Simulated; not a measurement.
Reactions of CH5NSSi (`N=C([SiH3])S`).

Calculated with an electronic-structure code (gas phase, PBE0-D4/def2-TZVP geometries, no zero-point term in ΔE). CCSD(T)/CBS is the MP2 limit (def2-TZVPP, def2-QZVPP) plus CCSD(T) − MP2 in def2-TZVPP, frozen cores. This one scheme is used for every species. Functionals use def2-TZVPP. def2 core potentials past Kr. For Se, Te outer-core shells are correlated without core-valence functions, which leaves a few kJ/mol of doubt a bond. Scalar relativity is left out up to krypton. One conformer a species, not always the lowest.

```
                                                                     reaction  MP2/CBS(def2) (eV)  r2SCAN-D4 (eV)  CCSD(T)/CBS(def2) (eV)
   `N=C([SiH3])S` + `[OH][Al]([OH])[OH]` → `[OH][Al]([OH])[O][SiH3]` + `N=CS`               -1.20           -1.18                   -1.19
                          `N=C([SiH3])S` + `BOC=C` → `BOC(=C)[SiH3]` + `N=CS`                0.01            0.01                    0.01
                        `N=C([SiH3])S` + `NC(N)=O` → `NC(=O)N[SiH3]` + `N=CS`               -0.66           -0.61                   -0.64
`N=C([SiH3])S` + `O[Si](F)(Cl)O[SiH3]` → `F[Si](Cl)(O[SiH3])O[SiH3]` + `N=CS`               -1.20           -1.16                   -1.19
                  `N=C([SiH3])S` + `N[SiH](O)S` → `N[SiH](O)S[SiH3]` + `N=CS`               -0.79           -0.76                   -0.74
                             `N=C([SiH3])S` + H₂Se → `N=C([SiH3])[SeH]` + H₂S               -0.01            0.05                    0.01
                             `N=C([SiH3])S` + H₂Te → `N=C([SiH3])[TeH]` + H₂S               -0.10            0.03                   -0.06
                                      `N=C([SiH3])S` + NH₃ → `N=C(N)S` + SiH₄                0.06           -0.06                    0.07
            `N=C([SiH3])S` + `O[Si](O)(F)Cl` → `O[Si](F)(Cl)O[SiH3]` + `N=CS`               -1.16           -1.12                   -1.15
```

Largest T1 diagnostic: 0.014, for `N=C([SiH3])S`.

Wall-clock times of runs on species here (3 to 13 atoms): PBE0-D4/def2-TZVPP single point (21 runs), 0.25 to 11 s each on 2 to 4 threads, plus one NVIDIA H100 GPU for 2 of the runs; PBE0-D4/def2-TZVP vibrational analysis (12 runs), 1.5 s to 2.8 min each on 2 to 4 threads. They ran on various AMD EPYC, Arm Neoverse and Intel Xeon processors (where recorded). Some hosts and some GPUs were shared with other jobs. The program was a development build.
